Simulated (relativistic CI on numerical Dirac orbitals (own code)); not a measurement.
**What each ingredient does to the levels of Ra⁵⁹⁺**

Base calculation: Dirac-Coulomb-Breit CI, KLI orbitals optimised for each configuration, model QED, unscaled Slater integrals.

Configuration list (outside the closed core [Ar]): 3d10.4s, 3d10.4p, 3d10.4d, 3d10.4f, 3d10.5s, 3d10.5p, 3d10.5d, 3d10.5f, 3d10.5g, 3d9.4p2, 3d10.6s, 3d9.4s2, 3d8.4s.4p2, 3d10.6p, 3d9.4p.4d, 3d10.6d, 3d10.6f, 3d9.4p.4f, 3d9.4s.4p, 3d8.4s.4d2, 3d9.4d2, 3d10.7s, 3d9.4d.4f, 3d8.4s.4f2, 3d9.4s.4d, 3d9.4f2, 3d10.8s, 3d9.4s.4f, 3d8.4s2.4p, 3d9.4s.5s, 3d8.4s2.4d, 3d9.4s.5p, 3d8.4s2.4f, 3d9.4s.5d, 3d8.4s.4p.4d, 3d9.4s.5f. Levels of other configurations are missing.

Variants: (1) P86 correlation estimate; (2) Breit term removed; (3) QED terms removed. Shifts of the energy above 3d10.4s 2S_1/2, in eV, for the lowest level and the first level of each name with at least 55 % of one term (blank where a level changes its place among those of its configuration and J or its character, or is not in the variant):

| Level | Base | Δ(1) | Δ(2) | Δ(3) |
| --- | --- | --- | --- | --- |
| 3d10.4s 2S_1/2 | 0.00 | 0.00 | 0.00 | 0.00 |
| 3d10.4p 2P°_1/2 | 136.64 | +0.08 | -2.40 | +2.67 |
| 3d10.4p 2P°_3/2 | 390.97 | +0.08 | +0.08 | +2.53 |
| 3d10.4d 2D_3/2 | 589.10 | +0.17 | +0.92 | +3.13 |
| 3d10.4d 2D_5/2 | 642.06 | +0.17 | +1.95 | +3.01 |
| 3d10.4f 2F°_5/2 | 850.87 | -0.49 | +2.56 | +3.12 |
| 3d10.4f 2F°_7/2 | 866.24 | -0.49 | +3.25 | +3.07 |
| 3d10.5s 2S_1/2 | 1607.56 | -0.20 | +1.94 | +1.59 |
| 3d10.5p 2P°_1/2 | 1673.58 | -0.16 | +0.85 | +2.85 |
| 3d10.5p 2P°_3/2 | 1794.38 | -0.16 | +1.96 | +2.78 |
| 3d10.5d 2D_3/2 | 1889.80 | -0.14 | +2.36 | +3.07 |
| 3d10.5d 2D_5/2 | 1915.73 | -0.14 | +2.89 | +3.01 |
| 3d10.5f 2F°_5/2 | 2009.10 | -0.47 | +3.20 | +3.07 |
| 3d10.5f 2F°_7/2 | 2017.74 | -0.47 | +3.48 | +3.04 |
| 3d10.5g 2G_7/2 | 2068.11 | +0.43 | +3.64 | +3.03 |
| 3d10.5g 2G_9/2 | 2071.86 | +0.43 | +3.72 | +3.02 |
| 3d9.4s2 2D_5/2 | 2411.91 | +1.54 | +1.86 | -3.17 |
| 3d10.6s 2S_1/2 | 2414.22 | -0.02 | +2.77 | +2.24 |
| 3d10.6p 2P°_1/2 | 2451.10 | -0.03 | +2.17 | +2.93 |
| 3d10.6p 2P°_3/2 | 2518.00 | -0.03 | +2.76 | +2.88 |
| 3d9.4s2 2D_3/2 | 2564.39 | +1.54 | +4.59 | -3.53 |
| 3d10.6d 2D_3/2 | 2571.15 | 0.00 | +2.98 | +3.04 |

At this charge energies of transitions that change n are usually good to better than 1 %, and those within a shell (Δn = 0) to a few per cent.

Ionisation energy from the two ground configurations alone: base 4038.65 eV; Breit term removed 4042.63 eV; QED terms removed 4041.71 eV. The NIST ASD value (semi-empirical) is 4040 eV.

LS names give the leading component of a level, which can be under half, so a name can repeat, a term be missing and a line seem to break the LS rules.

Run times: 4 timed runs behind this took 2.9 to 4.7 s of wall time each, on one thread (processor not recorded).
